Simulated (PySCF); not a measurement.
Spectrum to structure. Level of theory: PySCF, TDDFT PBE0/def2-SVPD, vertical, gas phase, core orbitals frozen in the response. Geometries: GFN2-xTB, one conformer each.

| state | E (eV) | f | main configurations (H = HOMO, L = LUMO) |
| --- | --- | --- | --- |
| S1 | 5.83 | 0.0011 | H→L (97%) |
| S2 | 7.53 | 0.041 | H-1→L (90%) |
| S3 | 7.58 | 0.0046 | H-2→L (87%), H-4→L (11%) |
| S4 | 7.76 | 0.036 | H→L+1 (85%) |
| S5 | 7.97 | 0.059 | H-1→L+1 (98%) |
| S6 | 8.13 | 0.053 | H-2→L+1 (91%) |
| S7 | 8.33 | 0.0020 | H-4→L (84%), H-2→L (11%) |
| S8 | 8.39 | 0.039 | H→L+2 (79%) |

Problem. Which structure fits?
A. `C(=N\C)/C#CC(=O)C`
B. `C=CC(=O)O[SiH2][SiH3]`
C. `CC(C#CC(C)=C)=O`
D. `CC(C)OC(=O)[SiH3]`
E. `C[Si](C)(C)OC=O`

Solution. E. Its S1, at 5.83 eV, is the highest among the candidates; the nearest of the others has S1 at 5.05 eV. S1 is HOMO→LUMO (97%). S1 has the pattern of n→π* at C=O. At the same level the other candidates give, for their lowest levels:
- `C/N=C/C#CC(C)=O`: 3.89 eV (f 0.002); 4.23 eV (f 0.001); 4.61 eV (f 0.038); 5.16 eV (f 0.015); 5.32 eV (f 0.015); T1 3.30 eV; HOMO -7.80, LUMO -2.08 eV
- `C=CC(=O)O[SiH2][SiH3]`: 4.84 eV (f 0.000); 5.79 eV (f 0.000); 6.16 eV (f 0.096); 6.44 eV (f 0.414); 6.67 eV (f 0.043); T1 3.82 eV; HOMO -8.10, LUMO -1.71 eV
- `C=C(C)C#CC(C)=O`: 3.75 eV (f 0.000); 4.48 eV (f 0.000); 4.84 eV (f 0.425); 6.36 eV (f 0.001); 6.48 eV (f 0.001); T1 3.02 eV; HOMO -7.45, LUMO -2.10 eV
- `CC(C)OC(=O)[SiH3]`: 5.05 eV (f 0.003); 7.00 eV (f 0.004); 7.21 eV (f 0.056); 7.36 eV (f 0.003); 7.41 eV (f 0.211); T1 4.37 eV; HOMO -7.68, LUMO -0.60 eV

The values belong to the conformer `[CH3:1][Si:2]([CH3:3])([CH3:4])[O:5][CH:6]=[O:7]`: C1–Si2–O5–C6 61°, Si2–O5–C6–O7 0°.
Triplets come from the Tamm–Dancoff approximation.

Cost: 5 timed runs behind this (TDDFT PBE0/def2-SVPD; inputs of 15 to 17 atoms) needed 34 to 92 s of wall time each (median 42 s), on one thread of various Arm Neoverse and Intel Xeon processors (where recorded). Some hosts were shared with other jobs, which can slow a run.
